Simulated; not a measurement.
`CC(C)[Si]N` → `C=CCN[SiH3]`  (isomerisation)

Isolated molecules relaxed with PBE0-D4/def2-TZVP; ΔE leaves out vibrations. CBS: MP2 limit from def2 TZ/QZ plus the TZ coupled-cluster correction, frozen cores. Functionals use def2-TZVPP. One conformer a species, not always the lowest.

```json
{"level": "BLYP", "ΔE (eV)": "0.37"}
{"level": "CCSD(T)/def2-SVP", "ΔE (eV)": "0.42"}
```

What does CCSD(T)/CBS give? (Estimate.)

Computed: +0.46 eV. The listed levels differ from it by -0.09, -0.04 eV.

What do rigid-rotor, harmonic-oscillator terms from PBE0-D4/def2-TZVP frequencies (298.15 K, 1 bar) make of the CCSD(T)/CBS value? (Best estimate.)

The program gave: ΔZPE = -0.20 eV, ΔH = +0.26 eV, ΔS = 5 J/(mol·K), ΔG = +0.24 eV. Modes under 50 cm⁻¹ make the entropy rough.

Largest T1 diagnostic among the species: 0.012.

From BLYP to BHLYP (50 % exact exchange), in def2-TZVPP and without D4, ΔE moves by −0.07 eV. Leaving LDA and LC-ωPBE aside and taking each functional with its dispersion term where it has one, the values, not all of them listed here, spread over 0.23 eV, from BHLYP-D4 to PBE-D4. LDA lies +0.12 eV from PBE without D4. The D4 term adds +0.06 eV with B3LYP and +0.03 eV with PBE0; it sums over pairs of atoms, weighted by their polarisabilities, and B3LYP, whose exchange is more repulsive, gets the larger term.

B3LYP here is the variant with VWN-RPA as its local correlation; programs differ in this.

CCSD(T)/CBS has its own doubt, a few kJ/mol and more with outer-core shells, so smaller differences from it don't rank the levels.

Wall times of runs on species here (14 atoms): PBE-D4/def2-TZVPP single point (2 runs), 3 to 3.4 s each; PBE0-D4/def2-TZVPP single point (2 runs), 3.4 to 4.2 s each; PBE0-D4/def2-TZVP relaxation (2 runs), 67 to 94 s each; CCSD(T)/def2-TZVPP single point (2 runs), 4.3 to 5.4 min each. They ran on 4 threads of Arm Neoverse V2 (where recorded). Some hosts were shared with other jobs. The program was a development build.
